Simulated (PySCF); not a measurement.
PySCF input file for C4H11FSi, SMILES CCC[C@@H](F)[SiH3], ωB97X/def2-TZVP. Coordinates come from a r2SCAN-D4/def2-SVP optimisation. The structure was generated by enumeration; whether it is a known compound was not checked. The values are those of a single conformer.

```python
import numpy as np
from pyscf import gto, scf, dft, lo
from pyscf.data import radii
from pyscf.prop.polarizability import rks as pol

mol = gto.M(
    atom='''
    C    -3.08650370   -0.29631914   -0.81264334
    C    -1.95721964   -0.01138568    0.16925793
    C    -0.58888145    0.07660352   -0.50599534
    C     0.54777332    0.30072018    0.47532345
    F     0.56267023   -0.75709364    1.40602770
    Si    2.28941603    0.35690493   -0.30349536
    H    -4.06001849   -0.35725173   -0.30195911
    H    -2.92586158   -1.25250945   -1.33755385
    H    -3.16109542    0.49231514   -1.57998849
    H    -1.91323533   -0.79977350    0.93941167
    H    -2.15390835    0.93376580    0.70864247
    H    -0.58035831    0.90100041   -1.24393805
    H    -0.39622920   -0.85207100   -1.07554379
    H     0.35881683    1.22865138    1.05228054
    H     2.38365176    1.50627742   -1.25569309
    H     3.30948376    0.51792339    0.77199820
    H     2.53188671   -0.91886731   -1.03862703
    ''',
    basis='def2-TZVP',
    charge=0,
    spin=0,
    max_memory=1600,
    verbose=4,
)
mf = dft.RKS(mol, xc='wb97x').density_fit(auxbasis='def2-universal-jkfit')
mf.grids.level = 3
mf.conv_tol = 1e-10
mf.max_cycle = 100
mf.kernel()
mf.analyze()

# [left out here: the lines that compute and print the populations, bond orders and multipoles]
```

Log of the run:

```
PySCF version 2.14.0

[INPUT] verbose = 4
[INPUT] num. atoms = 17
[INPUT] num. electrons = 58
[INPUT] charge = 0
[INPUT] spin (= nelec alpha-beta = 2S) = 0
[INPUT] symmetry False subgroup None
[INPUT] Mole.unit = angstrom
[INPUT] Symbol           X                Y                Z      unit          X                Y                Z       unit  Magmom
[INPUT]  1 C     -3.086503700000  -0.296319140000  -0.812643340000 AA   -5.832646675457  -0.559962020067  -1.535673349552 Bohr   0.0
[INPUT]  2 C     -1.957219640000  -0.011385680000   0.169257930000 AA   -3.698609085220  -0.021515816942   0.319851132111 Bohr   0.0
[INPUT]  3 C     -0.588881450000   0.076603520000  -0.505995340000 AA   -1.112824660337   0.144759672978  -0.956192612906 Bohr   0.0
[INPUT]  4 C      0.547773320000   0.300720180000   0.475323450000 AA    1.035141553144   0.568278780330   0.898231141083 Bohr   0.0
[INPUT]  5 F      0.562670230000  -0.757093640000   1.406027700000 AA    1.063292633146  -1.430699630250   2.657007276552 Bohr   0.0
[INPUT]  6 Si     2.289416030000   0.356904930000  -0.303495360000 AA    4.326369281889   0.674452570207  -0.573523110476 Bohr   0.0
[INPUT]  7 H     -4.060018490000  -0.357251730000  -0.301959110000 AA   -7.672323006770  -0.675107927227  -0.570620018717 Bohr   0.0
[INPUT]  8 H     -2.925861580000  -1.252509450000  -1.337553850000 AA   -5.529077064587  -2.366899828930  -2.527610453358 Bohr   0.0
[INPUT]  9 H     -3.161095420000   0.492315140000  -1.579988490000 AA   -5.973604597417   0.930340781577  -2.985745526065 Bohr   0.0
[INPUT] 10 H     -1.913235330000  -0.799773500000   0.939411670000 AA   -3.615490785542  -1.511352876685   1.775230774520 Bohr   0.0
[INPUT] 11 H     -2.153908350000   0.933765800000   0.708642470000 AA   -4.070296878914   1.764561626485   1.339140188535 Bohr   0.0
[INPUT] 12 H     -0.580358310000   0.901000410000  -1.243938050000 AA   -1.096718260015   1.702644013021  -2.350702230426 Bohr   0.0
[...]
pop of  0 C 4f-3          0.00006
pop of  0 C 4f-2          0.00012
pop of  0 C 4f-1          0.00012
pop of  0 C 4f+0          0.00003
pop of  0 C 4f+1          0.00002
pop of  0 C 4f+2          0.00144
pop of  0 C 4f+3          0.00009
pop of  1 C 1s            1.99991
pop of  1 C 2s            0.99575
pop of  1 C 3s            0.00180
pop of  1 C 4s            0.00041
pop of  1 C 5s            0.00002
pop of  1 C 2px           0.99175
pop of  1 C 2py           1.11406
pop of  1 C 2pz           1.06025
pop of  1 C 3px           0.00257
pop of  1 C 3py           0.00198
pop of  1 C 3pz           0.00208
pop of  1 C 4px           0.00025
pop of  1 C 4py           0.00027
pop of  1 C 4pz           0.00034
pop of  1 C 3dxy          0.00016
pop of  1 C 3dyz          0.00138
pop of  1 C 3dz^2         0.00024
pop of  1 C 3dxz          0.00120
pop of  1 C 3dx2-y2       0.00130
pop of  1 C 4dxy          0.00022
pop of  1 C 4dyz          0.00027
pop of  1 C 4dz^2         0.00015
pop of  1 C 4dxz          0.00026
pop of  1 C 4dx2-y2       0.00024
pop of  1 C 4f-3          0.00009
pop of  1 C 4f-2          0.00012
pop of  1 C 4f-1          0.00014
pop of  1 C 4f+0          0.00004
pop of  1 C 4f+1          0.00006
pop of  1 C 4f+2          0.00119
pop of  1 C 4f+3          0.00009
pop of  2 C 1s            1.99991
pop of  2 C 2s            1.00175
pop of  2 C 3s            0.00180
pop of  2 C 4s            0.00044
pop of  2 C 5s            0.00002
pop of  2 C 2px           1.00689
pop of  2 C 2py           1.11265
pop of  2 C 2pz           1.05247
pop of  2 C 3px           0.00194
pop of  2 C 3py           0.00235
pop of  2 C 3pz           0.00256
pop of  2 C 4px           0.00035
pop of  2 C 4py           0.00025
pop of  2 C 4pz           0.00041
pop of  2 C 3dxy          0.00034
pop of  2 C 3dyz          0.00161
pop of  2 C 3dz^2         0.00018
pop of  2 C 3dxz          0.00121
pop of  2 C 3dx2-y2       0.00142
pop of  2 C 4dxy          0.00023
pop of  2 C 4dyz          0.00032
pop of  2 C 4dz^2         0.00018
pop of  2 C 4dxz          0.00027
pop of  2 C 4dx2-y2       0.00031
pop of  2 C 4f-3          0.00010
pop of  2 C 4f-2          0.00010
pop of  2 C 4f-1          0.00011
pop of  2 C 4f+0          0.00009
pop of  2 C 4f+1          0.00008
pop of  2 C 4f+2          0.00127
pop of  2 C 4f+3          0.00011
pop of  3 C 1s            1.99992
pop of  3 C 2s            1.03160
pop of  3 C 3s            0.00274
pop of  3 C 4s            0.00178
pop of  3 C 5s            0.00020
pop of  3 C 2px           1.16352
pop of  3 C 2py           0.85738
pop of  3 C 2pz           0.92030
pop of  3 C 3px           0.00179
pop of  3 C 3py           0.00420
pop of  3 C 3pz           0.00462
pop of  3 C 4px           0.00126
pop of  3 C 4py           0.00041
pop of  3 C 4pz           0.00044
pop of  3 C 3dxy          0.00175
pop of  3 C 3dyz          0.00230
pop of  3 C 3dz^2         0.00262
pop of  3 C 3dxz          0.00329
pop of  3 C 3dx2-y2       0.00335
pop of  3 C 4dxy          0.00027
pop of  3 C 4dyz          0.00041
pop of  3 C 4dz^2         0.00032
pop of  3 C 4dxz          0.00029
pop of  3 C 4dx2-y2       0.00033
pop of  3 C 4f-3          0.00012
pop of  3 C 4f-2          0.00020
pop of  3 C 4f-1          0.00016
pop of  3 C 4f+0          0.00006
pop of  3 C 4f+1          0.00013
pop of  3 C 4f+2          0.00122
pop of  3 C 4f+3          0.00019
pop of  4 F 1s            1.99997
pop of  4 F 2s            1.85430
pop of  4 F 3s            0.00389
pop of  4 F 4s            0.00040
pop of  4 F 5s            0.00002
pop of  4 F 2px           1.96640
pop of  4 F 2py           1.72075
pop of  4 F 2pz           1.78250
pop of  4 F 3px           0.00416
pop of  4 F 3py           0.00230
pop of  4 F 3pz           0.00227
pop of  4 F 4px           0.00018
pop of  4 F 4py           0.00018
pop of  4 F 4pz           0.00015
pop of  4 F 3dxy          0.00054
pop of  4 F 3dyz          0.00253
pop of  4 F 3dz^2         0.00081
pop of  4 F 3dxz          0.00045
pop of  4 F 3dx2-y2       0.00095
pop of  4 F 4dxy          0.00005
pop of  4 F 4dyz          0.00026
pop of  4 F 4dz^2         0.00008
pop of  4 F 4dxz          0.00004
pop of  4 F 4dx2-y2       0.00008
pop of  4 F 4f-3          0.00002
pop of  4 F 4f-2          0.00003
pop of  4 F 4f-1          0.00007
pop of  4 F 4f+0          0.00003
pop of  4 F 4f+1          0.00000
pop of  4 F 4f+2          0.00007
pop of  4 F 4f+3          0.00001
pop of  5 Si 1s           1.99999
pop of  5 Si 2s           1.99968
pop of  5 Si 3s           1.06537
pop of  5 Si 4s           0.00322
pop of  5 Si 5s           0.00019
pop of  5 Si 2px          1.99985
pop of  5 Si 2py          1.99985
pop of  5 Si 2pz          1.99985
pop of  5 Si 3px          0.72360
pop of  5 Si 3py          0.82738
pop of  5 Si 3pz          0.80323
pop of  5 Si 4px          0.00908
pop of  5 Si 4py          0.00978
pop of  5 Si 4pz          0.00984
pop of  5 Si 5px          0.00092
pop of  5 Si 5py          0.00046
pop of  5 Si 5pz          0.00060
pop of  5 Si 6px          0.00007
pop of  5 Si 6py          0.00005
pop of  5 Si 6pz          0.00005
pop of  5 Si 3dxy         0.00068
pop of  5 Si 3dyz         0.01030
pop of  5 Si 3dz^2        0.00191
pop of  5 Si 3dxz         0.00754
pop of  5 Si 3dx2-y2      0.00974
pop of  5 Si 4dxy         0.00078
pop of  5 Si 4dyz         0.00207
pop of  5 Si 4dz^2        0.00044
pop of  5 Si 4dxz         0.00238
pop of  5 Si 4dx2-y2      0.00196
pop of  5 Si 4f-3         0.00016
pop of  5 Si 4f-2         0.00015
pop of  5 Si 4f-1         0.00017
pop of  5 Si 4f+0         0.00015
pop of  5 Si 4f+1         0.00029
pop of  5 Si 4f+2         0.00157
pop of  5 Si 4f+3         0.00026
pop of  6 H 1s            0.88288
pop of  6 H 2s            0.00368
pop of  6 H 3s            0.00205
pop of  6 H 2px           0.00064
pop of  6 H 2py           0.00003
pop of  6 H 2pz           0.00017
pop of  7 H 1s            0.88934
pop of  7 H 2s            0.00337
pop of  7 H 3s            0.00202
pop of  7 H 2px           0.00003
pop of  7 H 2py           0.00062
pop of  7 H 2pz           0.00022
pop of  8 H 1s            0.89234
pop of  8 H 2s            0.00333
pop of  8 H 3s            0.00199
pop of  8 H 2px           0.00004
pop of  8 H 2py           0.00041
pop of  8 H 2pz           0.00043
pop of  9 H 1s            0.88308
pop of  9 H 2s            0.00409
pop of  9 H 3s            0.00223
pop of  9 H 2px           0.00008
pop of  9 H 2py           0.00041
pop of  9 H 2pz           0.00047
pop of  10 H 1s           0.90041
pop of  10 H 2s           0.00334
pop of  10 H 3s           0.00199
pop of  10 H 2px          0.00009
pop of  10 H 2py          0.00056
pop of  10 H 2pz          0.00026
pop of  11 H 1s           0.89143
pop of  11 H 2s           0.00319
pop of  11 H 3s           0.00205
pop of  11 H 2px          0.00005
pop of  11 H 2py          0.00045
pop of  11 H 2pz          0.00049
pop of  12 H 1s           0.89424
pop of  12 H 2s           0.00355
pop of  12 H 3s           0.00217
pop of  12 H 2px          0.00005
pop of  12 H 2py          0.00064
pop of  12 H 2pz          0.00026
pop of  13 H 1s           0.88713
pop of  13 H 2s           0.00417
pop of  13 H 3s           0.00241
pop of  13 H 2px          0.00013
pop of  13 H 2py          0.00067
pop of  13 H 2pz          0.00058
pop of  14 H 1s           1.09502
pop of  14 H 2s           0.00234
pop of  14 H 3s           0.00068
pop of  14 H 2px          0.00004
pop of  14 H 2py          0.00252
pop of  14 H 2pz          0.00174
pop of  15 H 1s           1.08403
pop of  15 H 2s           0.00293
pop of  15 H 3s           0.00044
pop of  15 H 2px          0.00190
pop of  15 H 2py          0.00008
pop of  15 H 2pz          0.00226
pop of  16 H 1s           1.08805
pop of  16 H 2s           0.00262
pop of  16 H 3s           0.00049
pop of  16 H 2px          0.00013
pop of  16 H 2py          0.00312
pop of  16 H 2pz          0.00097
 [note: PySCF takes these on meta-Lowdin orbitals]
 ** Mulliken atomic charges  **
charge of    0C =     -0.32180
charge of    1C =     -0.17859
charge of    2C =     -0.19171
charge of    3C =     -0.00718
charge of    4F =     -0.34349
charge of    5Si =      0.50638
charge of    6H =      0.11055
charge of    7H =      0.10440
charge of    8H =      0.10148
charge of    9H =      0.10964
charge of   10H =      0.09335
charge of   11H =      0.10233
charge of   12H =      0.09910
charge of   13H =      0.10491
charge of   14H =     -0.10235
charge of   15H =     -0.09163
charge of   16H =     -0.09539
Dipole moment(X, Y, Z, Debye): -0.62427,  1.17144, -0.99900
Mulliken charges [-0.3472 -0.1721 -0.2487  0.0124 -0.2476  0.2374  0.1237  0.1122  0.1063
  0.1209  0.0897  0.1111  0.1131  0.0916 -0.0407 -0.0303 -0.0318] spin [0. 0. 0. 0. 0. 0. 0. 0. 0. 0. 0. 0. 0. 0. 0. 0. 0.]
lowdin charges [-0.3147 -0.2952 -0.2798 -0.4409  0.0732  0.306   0.1206  0.1198  0.118
  0.14    0.1339  0.1465  0.1431  0.1376 -0.0379 -0.0353 -0.0348] spin [0. 0. 0. 0. 0. 0. 0. 0. 0. 0. 0. 0. 0. 0. 0. 0. 0.]
meta_lowdin charges [-0.3218 -0.1786 -0.1917 -0.0072 -0.3435  0.5064  0.1106  0.1044  0.1015
  0.1096  0.0933  0.1023  0.0991  0.1049 -0.1023 -0.0916 -0.0954] spin [0. 0. 0. 0. 0. 0. 0. 0. 0. 0. 0. 0. 0. 0. 0. 0. 0.]
IAO charges [-0.4042 -0.2388 -0.2498 -0.078  -0.3493  0.6526  0.1396  0.1326  0.1295
  0.139   0.1219  0.1303  0.1277  0.1329 -0.1367 -0.1223 -0.1269] spin [0. 0. 0. 0. 0. 0. 0. 0. 0. 0. 0. 0. 0. 0. 0. 0. 0.]
bond order C1-C2: Mayer 0.967, Wiberg (Lowdin) 1.294
bond order C1-C3: Mayer -0.003, Wiberg (Lowdin) 0.150
bond order C2-C3: Mayer 0.960, Wiberg (Lowdin) 1.208
bond order C2-C4: Mayer -0.009, Wiberg (Lowdin) 0.147
bond order C3-C4: Mayer 0.983, Wiberg (Lowdin) 1.239
bond order C3-F5: Mayer -0.008, Wiberg (Lowdin) 0.104
bond order C4-F5: Mayer 0.946, Wiberg (Lowdin) 1.551
bond order C3-Si6: Mayer 0.020, Wiberg (Lowdin) 0.152
bond order C4-Si6: Mayer 0.946, Wiberg (Lowdin) 1.085
bond order F5-Si6: Mayer 0.030, Wiberg (Lowdin) 0.126
bond order C1-H7: Mayer 0.986, Wiberg (Lowdin) 0.908
bond order C1-H8: Mayer 0.982, Wiberg (Lowdin) 0.906
bond order C1-H9: Mayer 0.980, Wiberg (Lowdin) 0.907
bond order C2-H10: Mayer 0.981, Wiberg (Lowdin) 0.843
bond order C2-H11: Mayer 0.974, Wiberg (Lowdin) 0.846
bond order C3-H12: Mayer 0.958, Wiberg (Lowdin) 0.831
bond order C3-H13: Mayer 0.964, Wiberg (Lowdin) 0.835
bond order C4-H14: Mayer 0.954, Wiberg (Lowdin) 0.837
bond order Si6-H15: Mayer 0.954, Wiberg (Lowdin) 0.952
bond order Si6-H16: Mayer 0.969, Wiberg (Lowdin) 0.955
bond order Si6-H17: Mayer 0.961, Wiberg (Lowdin) 0.953
dipole / D [-0.6243  1.1714 -0.999 ] traceless quadrupole (Buckingham) / D A [[ 1.0797  0.8083 -1.049 ]
 [ 0.8083  1.1723  2.712 ]
 [-1.049   2.712  -2.252 ]]
ESP charges [-0.4617  0.2445 -0.1568  0.0647 -0.2436  0.1703  0.1139  0.109   0.106
  0.0008 -0.0263  0.061   0.0773  0.0816 -0.0635 -0.0371 -0.0402]
Isotropic polarizability 77.0240052601
Polarizability anisotropy 20.0661180853
```

The calculation finished and met its thresholds.

Cost: roughly 3 core-minutes.
